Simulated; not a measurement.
Two isomers of C6H17NO3Zr: A = `CC[N](C)[Zr]([O]C)([O]C)[O]C`, B = `C[O][Zr]([OH])([O]C(C)C)[N](C)C`.

Program: an electronic-structure code. Geometries: PBE0-D4/def2-TZVP. ΔE: electronic, gas phase. CBS: MP2 limit from def2 TZ/QZ plus the TZ coupled-cluster correction, frozen cores. Functionals use def2-TZVPP. B3LYP here is the variant with VWN-RPA as its local correlation; programs differ in this. Elements past krypton have def2 core potentials. For Zr outer-core shells are correlated without core-valence functions, which leaves a few kJ/mol of doubt a bond. One conformer a species, not always the lowest.

(1) Which isomer does CCSD(T)/CBS put lower? Give the gap. (Estimate.)

(2) Give E(B) − E(A) in kcal/mol with PBE-D4, MP2/def2-TZVPP, CCSD(T)/def2-TZVPP, HF/def2-TZVPP, B3LYP-D4, B3LYP, CCSD(T)/def2-SVP. (An estimate is asked.)

Largest T1 diagnostic: 0.015.

## Answers

(1) The program gave: B, by 16.8 kcal/mol.

(2) The program gave: PBE-D4 -15.6, MP2/def2-TZVPP -17.2, CCSD(T)/def2-TZVPP -16.1, HF/def2-TZVPP -15.1, B3LYP-D4 -15.0, B3LYP -15.3, CCSD(T)/def2-SVP -14.4. None reverses the order clearly.

In def2-TZVPP, CCSD(T) changes the Hartree–Fock value by −0.9 kcal/mol (the triples alone add +0.1 kcal/mol) and MP2 changes it by −2.1 kcal/mol. At CCSD(T), def2-SVP lies +2.4 kcal/mol from the extrapolated value and def2-TZVPP +0.8 kcal/mol.

Wall-clock times of runs on species here (28 atoms): PBE0-D4/def2-TZVPP single point (2 runs), 2.5 to 2.6 s each; B3LYP-D4/def2-TZVPP single point (2 runs), 3.3 to 5.5 s each; CCSD(T)/def2-SVP single point (2 runs), 6 to 6.5 s each; CCSD(T)/def2-TZVPP single point (2 runs), 94 to 95 s each. They ran on one NVIDIA H100 GPU, with 11 threads of AMD EPYC 7R13. The hosts were shared with other jobs. The program was a development build.
